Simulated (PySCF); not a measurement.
methyl 2-furoate (SMILES COC(=O)c1ccco1)

Geometry (Å), atoms numbered from 1 in this order:
```xyz
15

C     2.8955   -0.1209   -0.4814
O     1.4906   -0.0006   -0.6082
C     0.7856   -0.3422    0.4725
O     1.2713   -0.7306    1.5059
C    -0.6585   -0.1939    0.2699
C    -1.6887   -0.4392    1.1392
C    -2.8815   -0.1283    0.4299
C    -2.4773    0.2801   -0.8116
O    -1.1421    0.2432   -0.9148
H     3.1812   -1.1561   -0.2427
H     3.2749    0.5334    0.3177
H     3.3176    0.1771   -1.4480
H    -1.5783   -0.7988    2.1592
H    -3.9060   -0.1968    0.7883
H    -3.0176    0.6151   -1.6937
```

Computed, not measured: quadratic response CAM-B3LYP/aug-cc-pVDZ first hyperpolarisability, Taylor convention, gas phase in PySCF 2.14.0. Geometry: PBE0-D3(BJ)/def2-SVP.

Q: Give the tensor of the second harmonic β(−2ω;ω,ω) at 1907 nm in the axes of these coordinates.

A: In au, Taylor convention; rows are the first index (the induced dipole):
|  | xx | yy | zz | xy | xz | yz |
| --- | --- | --- | --- | --- | --- | --- |
| x | -374.8 | +43.8 | +72.9 | +57.9 | -94.8 | -5.6 |
| y | +57.8 | +2.7 | -16.1 | +42.6 | -5.2 | -5.9 |
| z | -94.7 | -5.8 | +11.5 | -5.2 | +70.8 | -15.9 |

Norm of βᵢ = ⅓ Σⱼ (βᵢⱼⱼ + βⱼᵢⱼ + βⱼⱼᵢ): 278.8 au, hyper-Rayleigh value 157.7 au.

The PySCF run behind this (15 atoms in its input) needed 67 s (wall time) on one thread of Arm Neoverse V1, with a peak memory of 1.1 GiB. The host was shared with other jobs.
